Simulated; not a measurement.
Harmonic frequencies (cm⁻¹) at PBE0-D4/def2-TZVP from the program: 40, 131, 261, 337, 444, 507, 545, 605, 637, 731, 828, 1171, 1195, 1402, 1571, 1646, 1960, 2941, 3385, 3605, 3695.

Each molecule was computed in one conformer, which needn't be the lowest.

(1) Which molecule is it?
A. `N=[CH][AlH][NH2]`
B. `NB1OCO1`
C. `C=[N][AlH][NH2]`
D. `[NH2][SnH]([OH])[SH]`

Answers

(1) A.

Wall-clock times of runs on species here: PBE0-D4/def2-TZVP vibrational analysis (4 runs), 90 s to 2 min each. They ran on 2 to 4 threads of Arm Neoverse V1 or Arm Neoverse V2. Shared hosts; development build.
